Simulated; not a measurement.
All-electron atom: Lr I in [Rn] 5f14 6d1 7s1 7p1 (not the ground configuration).

All-electron calculation, Dirac Kohn-Sham, PBE, spin-unpolarised, spherical densities, finite nucleus; open shells are shared between the two j in proportion to 2j + 1; Fermi nuclear charge, rms radius 5.95 fm (estimated from 0.836 A^(1/3) + 0.57 fm). Program: a radial shooting solver on a logarithmic mesh with Libxc functionals.

Energy parts (Ry):
total: -75452.6667
kinetic: 99299.9857
electron-nucleus: -201213.6552
Hartree: 27649.7140
exchange-correlation: -1188.7111

Orbitals (lengths in bohr, moments of r in powers of bohr; <r^-3> diverges for s and p1/2; r(max) is where P^2 peaks):
orbital      occ.  eigenvalue (Ry)      <r>    r(max)  <r^-3>       <r^4>  small-component weight
1s1/2           2        -11263.87  0.01143  0.006496       -   1.047e-07                1.67e-01
2s1/2           2        -2200.532  0.04704   0.04045       -  0.00001332                4.03e-02
2p1/2           2        -2134.566  0.03733   0.02771       -   7.271e-06                4.06e-02
2p3/2           4        -1632.565  0.04918   0.03820   53710  0.00001720                3.25e-02
3s1/2           2        -574.7071   0.1234    0.1151       -   0.0004737                1.40e-02
3p1/2           2        -543.5107   0.1149    0.1056       -   0.0003909                1.41e-02
3p3/2           4        -424.4873   0.1361    0.1261   14020   0.0007288                1.16e-02
3d3/2           4        -375.5015   0.1165   0.09607    2523   0.0004474                1.15e-02
3d5/2           6        -353.1932   0.1225    0.1013    1801   0.0005293                1.10e-02
4s1/2           2        -155.6555   0.2656    0.2550       -    0.009119                5.32e-03
4p1/2           2        -140.9059   0.2620    0.2498       -    0.008986                5.23e-03
4p3/2           4        -108.1702   0.3018    0.2882    3936     0.01552                4.30e-03
4d3/2           4        -84.97801   0.2947    0.2746   681.2     0.01527                4.08e-03
4d5/2           6        -79.27390   0.3059    0.2850   470.8     0.01757                3.87e-03
4f5/2           6        -48.71633   0.2873    0.2364   123.9     0.01575                3.53e-03
4f7/2           8        -47.10415   0.2926    0.2409   114.0     0.01682                3.44e-03
5s1/2           2        -36.46135   0.5361    0.5157       -      0.1443                1.89e-03
5p1/2           2        -30.23165   0.5500    0.5244       -      0.1640                1.78e-03
5p3/2           4        -21.53955   0.6329    0.5998    1037      0.2879                1.42e-03
5d3/2           4        -12.43869   0.6868    0.6308   155.6      0.4298                1.19e-03
5d5/2           6        -11.16635   0.7146    0.6540   105.1      0.5057                1.11e-03
5f5/2           6         -1.07618   0.9771    0.7558   15.79       2.905                6.37e-04
5f7/2           8         -0.88135    1.013    0.7723   13.98       3.543                6.02e-04
6s1/2           2         -5.27436    1.177     1.074       -       3.469                4.62e-04
6p1/2           2         -3.37464    1.303     1.157       -       5.508                3.73e-04
6p3/2           4         -2.02519    1.590     1.380   145.8       12.65                2.47e-04
6d3/2         0.4         -0.22146    2.835     1.971   7.161       213.2                7.71e-05
6d5/2         0.6         -0.16828    3.168     2.145   4.057       346.8                6.12e-05
7s1/2           1         -0.45870    3.398     2.863       -       271.6                4.96e-05
7p1/2    0.333333         -0.19236    4.541     3.709       -       954.8                2.56e-05
7p3/2    0.666667         -0.12011    5.673     4.635   7.746        2312                1.62e-05

The highest occupied level is 7p3/2 at -1.634 eV. The electron density at the nucleus is 1.574e+07 e/bohr^3. The density falls to 0.001 e/bohr^3 at r = 5.24 bohr. Summed over all electrons, <r^2> = 104.8 bohr^2, which gives a Langevin (diamagnetic) susceptibility term of -83 x 10^-6 cm^3/mol.

The run behind this took 0.3 s on one thread (processor not recorded).
